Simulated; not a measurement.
Task: Pa3+, configuration [Rn] 5f2. Method: scalar-relativistic Kohn-Sham, r2SCAN, spin-polarised, spherical densities, finite nucleus; open shells are filled with parallel spins first (spin-orbit coupling, left out, can overturn this in heavy ions); meta-GGA in the generalised Kohn-Sham scheme; Fermi nuclear charge, rms radius 5.6995 fm; computed with a radial shooting solver on a logarithmic mesh with Libxc functionals. Some entries of the table are withheld. Estimate them.

orbital,occ.,eigenvalue (eV),<1/r> (bohr^-1),<r^2> (bohr^2)
1s down,1,-113039.6,120.2,0.0002702
1s up,1,-113039.6,120.2,0.0002702
2s down,1,-21102.08,28.35,0.004040
2s up,1,-21102.08,28.35,0.004040
2p down,3,-17607.52,23.82,0.003592
2p up,3,-17607.52,23.82,0.003592
3s up,1,-5338.622,10.47,0.02584
3s down,1,-5338.393,10.47,0.02584
3p up,3,-4362.069,9.190,0.02761
3p down,3,-4361.833,9.191,0.02761
3d up,5,-3496.082,8.528,0.02300
3d down,5,-3495.906,8.528,0.02300
4s up,1,-1375.190,4.558,0.1197
4s down,1,-1375.074,4.558,0.1197
4p up,3,-1054.820,4.027,0.1392
4p down,3,-1054.740,4.027,0.1392
4d up,5,-725.0350,3.635,0.1525
4d down,5,-724.9403,3.635,0.1525
4f up,7,-374.2974,3.285,0.1540
4f down,7,-374.1020,3.285,0.1539
5s up,1,-321.2127,2.033,0.5233
5s down,1,-320.5270,2.036,0.5219
5p up,3,-223.3084,1.759,0.6642
5p down,3,-222.3033,1.763,0.6618
5d up,5,-117.6328,1.454,0.9370
5d down,5,-116.2649,1.459,0.9334
6s up,1,(1),0.8718,2.535
6s down,1,(2),0.8656,2.569
6p up,3,-45.3021,0.7092,3.683
6p down,3,-44.2363,0.7027,3.738
5f up,2,-24.3799,0.8962,2.632
5f down,0,-22.7784,0.8940,2.666

Result: 
(1) 6s up eigenvalue (eV): -69.4001
(2) 6s down eigenvalue (eV): -68.0165

The calculation behind this took 0.31 s (wall time) on one thread (processor not recorded).
